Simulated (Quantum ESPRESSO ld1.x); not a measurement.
Problem. Species: Md II. Configuration: [Rn] 5f13 7s1. All-electron calculation, Dirac Kohn-Sham, BP86, spin-unpolarised, spherical densities, point nucleus; open shells are shared between the two j in proportion to 2j + 1. Program: ld1.x of Quantum ESPRESSO 7.5. Some entries of the table are withheld. Estimate them.

| orbital | occ. | eigenvalue (hartree) | r(max) (bohr) |
|---|---|---|---|
| 1s1/2 | 2 | -5375.06 | 0.006739 |
| 2s1/2 | 2 | -1041.43 | (1) |
| 2p1/2 | 2 | -1006.44 | 0.02889 |
| 2p3/2 | 4 | -779.620 | 0.03909 |
| 3s1/2 | 2 | -270.502 | 0.1186 |
| 3p1/2 | 2 | (2) | (3) |
| 3p3/2 | 4 | (4) | (5) |
| 3d3/2 | 4 | -177.454 | 0.09855 |
| 3d5/2 | 6 | -167.275 | 0.1037 |
| 4s1/2 | 2 | -72.6103 | 0.2629 |
| 4p1/2 | 2 | -65.3417 | 0.2582 |
| 4p3/2 | 4 | -50.7431 | 0.2959 |
| 4d3/2 | 4 | -39.5835 | (6) |
| 4d5/2 | 6 | -37.0139 | (7) |
| 4f5/2 | 6 | -22.3108 | 0.2438 |
| 4f7/2 | 8 | -21.5928 | 0.2482 |
| 5s1/2 | 2 | -16.8978 | 0.5336 |
| 5p1/2 | 2 | -13.8946 | 0.5444 |
| 5p3/2 | 4 | -10.0814 | 0.6191 |
| 5d3/2 | 4 | -5.76738 | 0.6538 |
| 5d5/2 | 6 | -5.20729 | 0.6770 |
| 6s1/2 | 2 | -2.52530 | 1.119 |
| 6p1/2 | 2 | -1.63705 | 1.213 |
| 6p3/2 | 4 | -1.06472 | 1.440 |
| 5f5/2 | 5.57143 | -0.49484 | 0.7971 |
| 5f7/2 | 7.42857 | -0.41610 | 0.8147 |
| 7s1/2 | 1 | -0.36332 | 2.974 |

Solution. 
(1) 2s1/2 r(max) (bohr): 0.04171
(2) 3p1/2 eigenvalue (hartree): -254.731
(3) 3p1/2 r(max) (bohr): 0.1091
(4) 3p3/2 eigenvalue (hartree): -201.191
(5) 3p3/2 r(max) (bohr): 0.1292
(6) 4d3/2 r(max) (bohr): 0.2824
(7) 4d5/2 r(max) (bohr): 0.2927

Run time: the run behind this took 1.1 s of wall time on one thread (processor not recorded).
